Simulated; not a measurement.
`C=C[SiH]([SiH3])Cl` + H₂ → `C=C[SiH2][SiH3]` + HCl  (hydrogenolysis of the Si–Cl bond)

Computed with an electronic-structure code on PBE0-D4/def2-TZVP structures; ΔE is electronic, products minus reactants. CBS: MP2 limit from def2 TZ/QZ plus the TZ coupled-cluster correction, frozen cores. This one scheme is used for every species. Functionals use def2-TZVPP. One conformer a species, not always the lowest.

```tsv
level	ΔE (kJ/mol)
revPBE-D4	82.2
PBE	73.1
r2SCAN	81.2
HF/CBS(def2)	66.2
```

What does CCSD(T)/CBS give? (An estimate is asked.)

The program gave: +79.6 kJ/mol. The listed levels differ from it by 2.6, -6.5, 1.6, -13.4 kJ/mol.

Largest T1 diagnostic among the species: 0.013.

In def2-TZVPP, CCSD(T) changes the Hartree–Fock value by +7.1 kJ/mol (the triples alone add +3.6 kJ/mol) and MP2 changes it by +18.4 kJ/mol. Leaving LDA and LC-ωPBE aside and taking each functional with its dispersion term where it has one, the values, not all of them listed here, spread over 7.6 kJ/mol, from CAM-B3LYP-D4 to r2SCAN-D4.

CCSD(T)/CBS has its own doubt, a few kJ/mol and more with outer-core shells, so smaller differences from it don't rank the levels.

Wall times of runs on species here (2 to 12 atoms): revPBE-D4/def2-TZVPP single point (4 runs), 0.1 to 1.7 s each; PBE0-D4/def2-TZVP vibrational analysis (4 runs), 0.15 s to 2.4 min each. They ran on 2 to 4 threads of Intel Xeon Platinum 8581C (where recorded). Some hosts were shared with other jobs. The program was a development build.
